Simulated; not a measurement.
Program: an electronic-structure code.

input.yaml

```yaml
crystal:
  periodic: [false, false, false]
  atoms:
    - { symbol: Ti, position_ang: [-0.135813, -0.225912, 0.058735] }
    - { symbol: Cl, position_ang: [-0.148272, -0.080851, 2.277862] }
    - { symbol: F, position_ang: [1.484105, -0.121775, -0.566428] }
    - { symbol: Cl, position_ang: [-1.435256, 1.322048, -0.785686] }
    - { symbol: O, position_ang: [-0.780713, -1.801314, -0.389177] }
    - { symbol: H, position_ang: [-1.662705, -2.216497, -0.408217] }
    - { symbol: Br, position_ang: [1.663802, 3.242391, 1.575463] }
    - { symbol: H, position_ang: [1.030651, 2.099512, 2.188649] }
basis:
  gaussian: { orbitals: def2-SVP }
hamiltonian:
  xc: pbe
neb:
  order_check: false
  images: 6
  f_tol: 0.05
  max_iterations: 8
  climbing: false
  final_atoms:
    - { symbol: Ti, position_ang: [0.30286932, 0.42787359, -0.68564187] }
    - { symbol: Cl, position_ang: [-0.83239537, -0.16554234, 3.16677781] }
    - { symbol: F, position_ang: [1.37192959, -0.06360643, -1.97056731] }
    - { symbol: Cl, position_ang: [-1.4634368, 1.46168394, -1.47948733] }
    - { symbol: O, position_ang: [-0.19115544, -0.98836633, 0.21521843] }
    - { symbol: H, position_ang: [-0.58163539, -1.02823298, 1.12678173] }
    - { symbol: Br, position_ang: [1.39465676, 1.85728313, 0.89626439] }
    - { symbol: H, position_ang: [0.01496632, 0.71650942, 2.68185515] }
  initial_path: idpp
  relax_end_points: true
```

Run as:

```bash
$ dft run input.yaml --threads 4 --pin off --max-ram 5120MiB --backend cpu --events-out ev --progress --plain --runs-dir out
```

Problem. Does this input run?

Solution. The program refused the input.

```
Error: invalid value for `basis.gaussian`: such a run doesn't read neb.relax_end_points; remove what it names
```

The PBE/def2-SVP path search behind this (8 atoms in its input) lasted 0.03 s of wall time on 4 threads of Arm Neoverse V1. The host was shared with other jobs. The program was a development build.
